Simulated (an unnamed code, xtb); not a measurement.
One start, two levels: Mo(O)3 (intended: SMILES [O]=[Mo](=[O])=[O]), positions of Mo1 and O3 exchanged.

```xyz
4

Mo    -1.5174    -0.4500    -0.1181
O      1.0976    -1.0545     0.4668
O      0.0714    -0.0447    -0.3544
O      0.3484     1.5491     0.0058
```
Charge 0, spin multiplicity 1.

With GFN2-xTB in xtb 6.7.1 the first stationary point (minimum) lies 182.0 kcal/mol below the start; it rearranges (lost Mo1–O3; formed O2–O3); point group Cs.

Problem. What does B3LYP (VWN5)/def2-TZVP with def2 ECPs, restricted as run in the unnamed code give from the same start?

Solution. A different structure: the first stationary point (minimum) lies 238.3 kcal/mol below the start; it rearranges (formed O2–O3); point group Cs.
Bonds (Å): Mo1–O2 1.913, Mo1–O3 1.913, Mo1–O4 1.675, O2–O3 1.442; angles (°): O2–Mo1–O3 44.3, O2–Mo1–O4 129.7, O3–Mo1–O4 129.7, Mo1–O2–O3 67.8, Mo1–O3–O2 67.8. GFN2-xTB: The multiplicity was held at 1; other spin states were not compared, and one may lie lower.
B3LYP (VWN5): Another start of this set ends 89.0 kcal/mol lower at this level (the intended structure, SMILES [O]=[Mo](=[O])=[O]; C3v). Bonds are judged by distance (1.2 times the sum of covalent radii, 1.32 for bridging hydrogen, 1.5 where pieces are held stiffly; atoms across a flat four-ring of two O, N, S or halogen bridges, and doubly bridged s-block atoms, are not joined).
